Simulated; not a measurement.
The numbers below are computed, except where a source is named.
Fr IV, configuration [Xe] 4f14 5d9 6s2 6p4 5f1 (not the ground configuration). Level of theory: Dirac Kohn-Sham, PBEsol, spin-unpolarised, spherical densities, finite nucleus; open shells are shared between the two j in proportion to 2j + 1; Fermi nuclear charge, rms radius 5.6951 fm (a radial shooting solver on a logarithmic mesh with Libxc functionals). Some entries of the table are withheld. Estimate them.

| orbital | occ. | eigenvalue (hartree) | r(max) (bohr) | <r^2> (bohr^2) |
|---|---|---|---|---|
| 1s1/2 | 2 | -3715.489 | 0.008957 | 0.0003059 |
| 2s1/2 | 2 | -680.1810 | (1) | 0.004548 |
| 2p1/2 | 2 | -655.2127 | 0.03816 | 0.003166 |
| 2p3/2 | 4 | -548.3726 | 0.04647 | 0.004338 |
| 3s1/2 | 2 | -168.7197 | 0.1487 | 0.02941 |
| 3p1/2 | 2 | -157.2813 | 0.1380 | 0.02655 |
| 3p3/2 | 4 | -133.0399 | 0.1546 | 0.03277 |
| 3d3/2 | 4 | -114.3677 | 0.1194 | 0.02478 |
| 3d5/2 | 6 | -109.3132 | 0.1239 | 0.02645 |
| 4s1/2 | 2 | -41.76765 | 0.3323 | 0.1385 |
| 4p1/2 | 2 | -36.68830 | 0.3288 | 0.1392 |
| 4p3/2 | 4 | -30.55086 | 0.3618 | 0.1684 |
| 4d3/2 | 4 | -22.30502 | 0.3509 | 0.1710 |
| 4d5/2 | 6 | -21.16241 | 0.3606 | 0.1806 |
| 4f5/2 | 6 | -10.37712 | 0.3119 | 0.1835 |
| 4f7/2 | 8 | -10.09668 | 0.3163 | 0.1887 |
| 5s1/2 | 2 | -9.35133 | 0.7042 | 0.6266 |
| 5p1/2 | 2 | -7.47463 | 0.7297 | 0.6940 |
| 5p3/2 | 4 | -6.14091 | 0.8023 | 0.8440 |
| 5d3/2 | 3.6 | -3.40922 | 0.8880 | 1.142 |
| 5d5/2 | 5.4 | -3.21982 | 0.9133 | 1.213 |
| 6s1/2 | 2 | -2.08523 | 1.544 | 3.159 |
| 6p1/2 | 1.33333 | (2) | 1.704 | (3) |
| 6p3/2 | 2.66667 | (4) | 1.890 | (5) |
| 6d3/2 | 0 | -0.74666 | 2.484 | 9.006 |
| 6d5/2 | 0 | -0.72528 | 2.554 | 9.490 |
| 7s1/2 | 0 | -0.71405 | 3.428 | 14.68 |
| 5f5/2 | 0.428571 | -0.68243 | 1.402 | 4.513 |
| 5f7/2 | 0.571429 | -0.66961 | 1.434 | 4.698 |
| 7p1/2 | 0 | (6) | 3.936 | 19.23 |
| 7p3/2 | 0 | (7) | 4.289 | 22.47 |

Answer. 
(1) 2s1/2 r(max) (bohr): 0.05279
(2) 6p1/2 eigenvalue (hartree): -1.57067
(3) 6p1/2 <r^2> (bohr^2): 3.980
(4) 6p3/2 eigenvalue (hartree): -1.35463
(5) 6p3/2 <r^2> (bohr^2): 4.876
(6) 7p1/2 eigenvalue (hartree): -0.57155
(7) 7p3/2 eigenvalue (hartree): -0.52297

The run behind this took 0.29 s on one thread (processor not recorded).
